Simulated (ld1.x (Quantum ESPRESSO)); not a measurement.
PBE PAW dataset for nobelium (No), non-relativistic all-electron reference.

* Element: nobelium
* Generator: ld1.x (Quantum ESPRESSO) 7.5
* Type: PAW
* Functional: PBE
* Relativity: non-relativistic
* Frozen core: [Xe] 4f14 5d10 6s2
* Valence charge: 22
* Reference configuration: 5f14 6p6 6d0 7s2 7p0
* Partial waves: 7s (bound): rcut 3.15, rcutus 3.40 bohr; 7s channel at 0.1 Ry: rcut 3.15, rcutus 3.40 bohr; 6p (bound): rcut 2.20, rcutus 2.55 bohr; 7p (bound, empty): rcut 2.20, rcutus 2.55 bohr; 6d (bound, empty): rcut 2.30, rcutus 3.15 bohr; 6d channel at 2.55 Ry: rcut 2.30, rcutus 3.15 bohr; 5f (bound): rcut 0.90, rcutus 1.15 bohr; 5f channel at 0.2 Ry: rcut 0.90, rcutus 1.15 bohr
* Local potential: all-electron potential smoothed inside 1.70 bohr (lloc = -1)
* Core correction: Bessel-smoothed model core, default radius (core density twice the valence density)
* Augmentation charge: PSQ, inside the norm-conserving radii

All-electron outer shells of the reference configuration (PBE, non-relativistic, ld1.x):

```csv
shell,level (eV),outermost node (bohr),outermost maximum (bohr)
5d,-150.43,0.37,0.66
6s,-40.42,0.75,1.33
6p,-23.56,0.79,1.46
5f,-15.78,0.35,0.76
7s,-3.38,1.79,3.91
6d,-2.08,0.88,2.12
7p,-1.34,2.09,5.02
```

Question: Does the generator finish with these settings?

Answer: No. ld1.x (Quantum ESPRESSO) 7.5 stopped with "new_paw_hamiltonian: negative rho": the spherical valence density built from the smooth waves and the augmentation charge turned negative at some radius.

Time and hardware: the run behind this lasted 0.29 s of wall time on one thread (processor not recorded).
